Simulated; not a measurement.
Reactions of `C=C(C)[SiH2][SiH3]`.

Computed with an electronic-structure code on PBE0-D4/def2-TZVP structures; ΔE is electronic, products minus reactants. CBS: MP2 limit from def2 TZ/QZ plus the TZ coupled-cluster correction, frozen cores. This one scheme is used for every species. Each species was taken in one conformer, which may not be the lowest.

Q: Order these by ΔE at CCSD(T)/CBS, lowest first. (An estimate is asked.)
A. `C=C(C)[SiH2][SiH3]` + H₂ → `C=C(C)[SiH3]` + SiH₄
B. `C=C(C)[SiH2][SiH3]` + `CN[SiH3]` → `CN([SiH3])[SiH3]` + `C=C(C)[SiH3]`
C. `C=C(C)[SiH2][SiH3]` → `[SiH3]C[SiH]1CC1`
D. `C=C(C)[SiH2][SiH3]` + `O[Si](O)(Cl)Cl` → `O[Si](Cl)(Cl)O[SiH3]` + `C=C(C)[SiH3]`
E. `C=C(C)[SiH2][SiH3]` + `[F][AlH][F]` → `[CH3][Al]([F])[F]` + `C=C[SiH2][SiH3]`
F. `C=C(C)[SiH2][SiH3]` + `NBF` → `CNBF` + `C=C[SiH2][SiH3]`
G. `C=C(C)[SiH2][SiH3]` → `C=C(C)[SiH3]` + `[SiH2]`

A: D (-103.5 kJ/mol), B (-52.4 kJ/mol), E (-40.0 kJ/mol), A (-17.5 kJ/mol), C (-0.2 kJ/mol), F (+43.8 kJ/mol), G (+238.5 kJ/mol).

Largest T1 diagnostic: 0.014, for `[SiH2]`.

Wall-clock times of runs on species here: PBE0-D4/def2-TZVP vibrational analysis (13 runs), 0.15 s to 4.9 min each. They ran on 2 to 4 threads of various AMD EPYC, Arm Neoverse and Intel Xeon processors (where recorded). Some shared hosts; development build.
